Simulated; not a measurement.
Neutral thorium, 90 electrons, occupied as [Rn] 6d(3/2: 1, 5/2: 0) 7s2 7p(1/2: 1, 3/2: 0) (not the ground configuration). Method: Dirac Kohn-Sham, BLYP, spin-unpolarised, spherical densities, finite nucleus; Fermi nuclear charge, rms radius 5.7848 fm; computed with a radial shooting solver on a logarithmic mesh with Libxc functionals.

Radial electron density D(r) = 4 pi r^2 rho(r):

```
   r/bohr * D(r) (the largest magnitude, 173, reaches the edge; | marks zero)
 0.002498 |                   *
 0.002932 |                      *
 0.003468 |                          *
 0.004102 |                              *
 0.004853 |                                  *
 0.005695 |                                      *
 0.006736 |                                         *
 0.007969 |                                          *
 0.009427 |                                           *
  0.01106 |                                          *
  0.01309 |                                        *
  0.01548 |                                       *
  0.01831 |                                      *
  0.02149 |                                      *
  0.02542 |                                         *
  0.03007 |                                              *
  0.03557 |                                                   *
  0.04174 |                                                      *
  0.04938 |                                                     *
  0.05841 |                                                 *
   0.0691 |                                            *
  0.08109 |                                            *
  0.09592 |                                               *
   0.1135 |                                                    *
   0.1342 |                                                   *
   0.1575 |                                           *
   0.1863 |                                  *
   0.2204 |                               *
   0.2607 |                                   *
    0.306 |                                     *
    0.362 |                                *
   0.4282 |                       *
   0.5065 |               *
   0.5944 |            *
   0.7031 |          *
   0.8318 |        *
   0.9839 |      *
    1.155 |    *
    1.366 |  *
    1.616 |  *
    1.911 | *
    2.243 |*
    2.653 |*
    3.139 |*
    3.713 *
    4.357 *
    5.154 *
    6.097 *
    7.212 *
    8.464 *
    10.01 *
    11.84 *
    14.01 *
```

D(r) has 4 maxima, at r = 0.00920, 0.0434, 0.121, 0.301 bohr, and minima at 0.0186, 0.0767, 0.215 bohr, inside which lie 2.06, 10.92, 30.06 electrons.

Run time: the run behind this took 0.31 s of wall time on one thread (processor not recorded).
